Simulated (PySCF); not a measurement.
From one molecule to another.

First species: C6H6F4O2.
SMILES: `CC(=O)O/C=C(/F)CC(F)(F)F`

Second species: C5H11ClO3S.
SMILES: `ClS(=O)([C@H](C)[C@@H](OC)C)=O`

Levels: PBE0/pcSseg-1 for dipole moment, HOMO energy, LUMO energy and HOMO–LUMO gap; GFN2-xTB for rotational constant A and rotational constant C. Geometries: GFN2-xTB. All species are isolated and taken at one optimised geometry, non-relativistic unless stated. Electronic properties by PySCF.

The conformers computed, where there is a choice (atom-mapped SMILES and torsion angles):
- `[CH3:1][C:2](=[O:3])[O:4]/[CH:5]=[C:6](/[F:7])[CH2:8][C:9]([F:10])([F:11])[F:12]`: C1–C2–O4–C5 -178°, C2–O4–C5–C6 177°, C5–C6–C8–C9 -84°, C6–C8–C9–F10 -61°
- `[CH3:1][O:2][C@@H:3]([CH3:4])[C@@H:5]([CH3:6])[S:7](=[O:8])(=[O:9])[Cl:10]`: C1–O2–C3–C4 89°, O2–C3–C5–C6 -72°, C3–C5–S7–O8 48°

Which has the higher HOMO energy?

The first: -7.37 eV against -8.12 eV, a difference of 0.75 eV.

Which has the higher HOMO–LUMO gap?

The second: 7.39 eV against 6.70 eV, a difference of 0.69 eV.

Which of the two has the higher rotational constant A, and by how much?

The second: 1.643 GHz against 1.430 GHz, a difference of 0.213 GHz.

Which of the two has the higher rotational constant C, and by how much?

The second: 0.654 GHz against 0.434 GHz, a difference of 0.220 GHz.

Which of the two has the higher dipole moment, and by how much?

The second: 5.31 D against 2.99 D, a difference of 2.32 D.

Which of the two has the higher LUMO energy, and by how much?

The first: -0.67 eV against -0.73 eV, a difference of 0.06 eV.

On the first: In atomic units the dipole is 1.18 e·bohr (1 au = 2.5417 D). A dipole of 2.99 D is allowed in C1, and pure rotational transitions are dipole-allowed.

On the second: In atomic units the dipole is 2.09 e·bohr (1 au = 2.5417 D).

Of two timed runs behind this (PBE0/pcSseg-1 NMR shielding; inputs of 18 to 21 atoms), the shorter needed 39 s of wall time and the longer 56 s, on one thread of Arm Neoverse V1 (where recorded). Some hosts were shared with other jobs.
